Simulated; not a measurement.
Input (CCSD(T)/STO-3G):

Input:
```yaml
crystal:
  periodic: [false, false, false]
  atoms:
    - {symbol: C, position_ang: [-1.47973244, 0.22493422, 0.26101018]}
    - {symbol: C, position_ang: [-0.56098924, -1.01898800, 0.19789794]}
    - {symbol: C, position_ang: [0.66397560, -0.08284509, 0.24969577]}
    - {symbol: C, position_ang: [-0.28337810, 1.10566747, -0.16997662]}
    - {symbol: N, position_ang: [1.76012781, -0.36693443, -0.60188157]}
    - {symbol: H, position_ang: [-1.79594478, 0.44810131, 1.28030313]}
    - {symbol: H, position_ang: [-2.35483935, 0.23384940, -0.38659747]}
    - {symbol: H, position_ang: [-0.60627575, -1.51340643, -0.77285418]}
    - {symbol: H, position_ang: [-0.65838634, -1.76518574, 0.98554303]}
    - {symbol: H, position_ang: [0.99352857, 0.08912077, 1.28489338]}
    - {symbol: H, position_ang: [-0.12850974, 2.06102873, 0.32922673]}
    - {symbol: H, position_ang: [-0.25073914, 1.24936067, -1.24984252]}
    - {symbol: H, position_ang: [2.44101704, 0.39306058, -0.48926457]}
basis:
  gaussian:
    orbitals: STO-3G
magnetization: {spin_polarized: true, initial_magnetization: 1}
correlation: {method: ccsd_t, electrons: outside_noble_gas}
```

End of the output:

```
integrals: 0.01 GiB planned
466 factors; integrals over basis functions are off by at most 4.8e-5 eV
mean field: 0.09 GiB planned
mean field evaluation 1: about -5655.9497 eV, gradient 1.7e1 eV
mean field evaluation 2: about -5656.2681 eV, gradient 1.7e1 eV
mean field evaluation 4: about -5659.1725 eV, gradient 2.2e0 eV
mean field evaluation 8: about -5659.2568 eV, gradient 4.5e-3 eV
mean field evaluation 16: about -5658.8645 eV, gradient 2.2e0 eV
mean field evaluation 32: about -5656.8111 eV, gradient 2.5e-3 eV
mean field -5659.25457345 eV, -207.9737695936 hartree, gradient 1.5e-6 eV, S^2 0.759568; 1 other end points of the search recorded, 0 dependent functions left out
determinant -5659.25457345 eV, -207.9737695936 hartree, with singles and doubles -5667.61752938 eV, -208.2811025555 hartree
determinant -5656.81106314 eV, -207.8839722462 hartree, with singles and doubles -5665.06853490 eV, -208.1874287362 hartree
5 core orbitals not correlated
reference -5659.25457345 eV, -207.9737695936 hartree; 15, 14 occupied and 13, 14 virtual orbitals, 466 factors
second order -6.31687554 eV of doubles, -0.00000000 eV of singles
coupled cluster: 0.09 GiB planned
cycle   1  -8.36273389 eV  change    2.2e-4 eV  update   5.8e-4
cycle   2  -8.36258531 eV  change    1.5e-4 eV  update   3.9e-4
cycle   3  -8.36259877 eV  change   -1.3e-5 eV  update   1.5e-4
cycle   4  -8.36271619 eV  change   -1.2e-4 eV  update   6.2e-5
cycle   5  -8.36278689 eV  change   -7.1e-5 eV  update   2.0e-5
cycle   6  -8.36283931 eV  change   -5.2e-5 eV  update   1.2e-5
cycle   7  -8.36284710 eV  change   -7.8e-6 eV  update   8.3e-6
perturbative correction -0.06722235 eV, -0.0024703759 hartree
Total energy: -5667.68464290 eV, -208.2835689321 hartree
```

It need not be the lowest isomer of its formula.
